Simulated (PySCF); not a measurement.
Compound: C2H9BNP.
SMILES with atom numbers: `[CH3:1]/[N:2]=[CH:3]/[BH2-:4][PH3+:5]` (hydrogens: H6, H7, H8 on C1; H9 on C3; H10, H11 on B4; H12, H13, H14 on P5)
Bond orders are those of one Lewis drawing.

Method: PBE0-D3(BJ)/def2-SVP geometry optimisation, gas phase (PySCF 2.14.0); density fitting, grid level 1; the optimiser is geomeTRIC in internal coordinates, started from a GFN2-xTB structure with every atom displaced at random (about 0.01 Å).

Step 0: E = -13659.7037 eV
```
atom  x, y, z in Å  |  force x, y, z in eV/Å
C1      1.9425    0.7018   -0.1022   -1.836   1.529  -0.292
N2      0.6280    0.1722    0.2096    1.735   0.636  -0.475
C3      0.4461   -0.8957    0.8718    1.224  -0.380   0.480
B4     -1.0551   -1.1976    1.0174   -1.184  -0.212   0.350
P5     -1.5375    0.4041    0.0055   -1.132   0.201   0.627
H6      2.7363    0.1322    0.3013    1.292  -0.975   0.632
H7      2.0373    0.7823   -1.1913    0.148  -0.059  -0.195
H8      1.9991    1.7479    0.2852    0.089  -0.433  -0.120
H9      1.3268   -1.4466    1.2745   -0.230  -0.033  -0.094
H10    -1.5349   -1.1255    2.1283   -0.057   0.052   0.220
H11    -1.4767   -2.1568    0.4346   -0.162  -0.447  -0.281
H12    -1.2465    0.5641   -1.3143    0.201  -0.065  -1.304
H13    -1.3233    1.6880    0.4844    0.196   0.488   0.417
H14    -2.9491    0.6145   -0.1326   -0.284  -0.302   0.035
```

Question: Estimate the geometry and energy of step 1. (The exact step hangs on the optimiser's Hessian estimate; all steps are aligned on step 0, rigid shifts and turns removed.)

Answer: E = -13659.9593 eV, largest force 1.309 eV/Å
```
atom  x, y, z in Å  |  force x, y, z in eV/Å
C1      2.0381    0.6910   -0.0912   -1.047   0.784  -0.034
N2      0.7020    0.2147    0.1861    0.575   0.200  -0.242
C3      0.4570   -0.8516    0.8460    0.949   0.107   0.151
B4     -1.0642   -1.1757    1.0054   -0.430   0.001   0.128
P5     -1.6458    0.4067    0.0033   -0.954   0.130   0.418
H6      2.8160    0.0765    0.3392    0.625  -0.508   0.300
H7      2.1680    0.7658   -1.1795    0.130  -0.067  -0.114
H8      2.1318    1.7276    0.2971    0.071  -0.262  -0.056
H9      1.3186   -1.4218    1.2592   -0.163  -0.138  -0.015
H10    -1.5261   -1.1109    2.1277   -0.050   0.075   0.137
H11    -1.4711   -2.1511    0.4227   -0.109  -0.272  -0.209
H12    -1.3935    0.5731   -1.3425    0.217  -0.059  -0.752
H13    -1.4675    1.7037    0.4865    0.263   0.273   0.255
H14    -3.0705    0.5369   -0.0879   -0.076  -0.265   0.033
```

The energy changes by -0.2556 eV. The first-order estimate −F·Δx gives -0.3464 eV and the mean of the old and new forces, exact on a quadratic surface, -0.2583 eV. The step makes an angle of 79° with the force vector and moves no atom by more than 0.151 Å.

What follows is the cost of the whole optimisation. Hardware: one thread, Arm Neoverse V1 (aarch64), shared host with 32 logical CPUs at a one-minute load of 31. Cost: 43 s of wall time, 0.51 GiB resident at most.
